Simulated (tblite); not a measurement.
C4H7FO3.
SMILES with atom numbers: `[F:1][CH2:2][O:3][CH:4]1[O:5][CH2:6][CH2:7][O:8]1` (hydrogens: H9, H10 on C2; H11 on C4; H12, H13 on C6; H14, H15 on C7)

Structure optimised with GFN2-xTB, isolated species.

What internal coordinates does the optimisation give?

```tsv
bond	length (Å)
F1–C2	1.374
C2–O3	1.370
O3–C4	1.424
C4–O5	1.368
O5–C6, C7–O8	1.422
C6–C7	1.543
C4–O8	1.387
C2–H9, C2–H10	1.098
C4–H11	1.097
C6–H12, C7–H14	1.091
C6–H13, C7–H15	1.094
```

Bonds in one row agree within 0.01 Å and their mean is given. A selection of angles:
```tsv
angle	degrees
F1–C2–O3	111.1
C2–O3–C4	114.5
O3–C4–O5	108.7
O3–C4–O8	110.7
O5–C4–O8	107.6
C4–O5–C6	106.1
O5–C6–C7	103.6
C4–O8–C7	106.6
```

Torsions: F1–C2–O3–C4 71° (synclinal); C2–O3–C4–O5 -171° (antiperiplanar); O3–C4–O5–C6 -84° (synclinal); C4–O5–C6–C7 -25° (synperiplanar); O5–C6–C7–O8 5° (synperiplanar); C6–C7–O8–C4 16° (synperiplanar); O3–C4–O8–C7 86° (synclinal). The mirror-image conformer, all signs reversed, is as good.

The 5-membered ring C4–O5–C6–C7–O8 has internal angles of 103.6° to 107.6°; it is puckered, 0.14 Å rms from its mean plane, widest ring torsion 36°. The C–O distances run from 1.368 Å (C4–O5, drawn single) to 1.424 Å (O3–C4, drawn single), a spread of 0.056 Å. O5 (cyclic ether oxygen) is bent (angle 106.1°). Of the pairs four or more bonds apart, O8···H10 is among the closest relative to their van der Waals radii: 2.56 Å, 94 % of the sum of Bondi's values.

Point group: C1 (no symmetry element, even within 0.4 Å). Its GFN2-xTB frequencies are all real (lowest 57 cm⁻¹). One conformer, not necessarily the lowest.

The numbers are calculated, not measured.

Wall times with 15 atoms in the input: GFN2-xTB geometry optimisation, 0.65 s; GFN2-xTB harmonic vibrations run, 0.65 s. They ran on one thread of Arm Neoverse N1. The times give a sense of scale, and aren't a controlled comparison. The hosts were shared, so the times are rough.
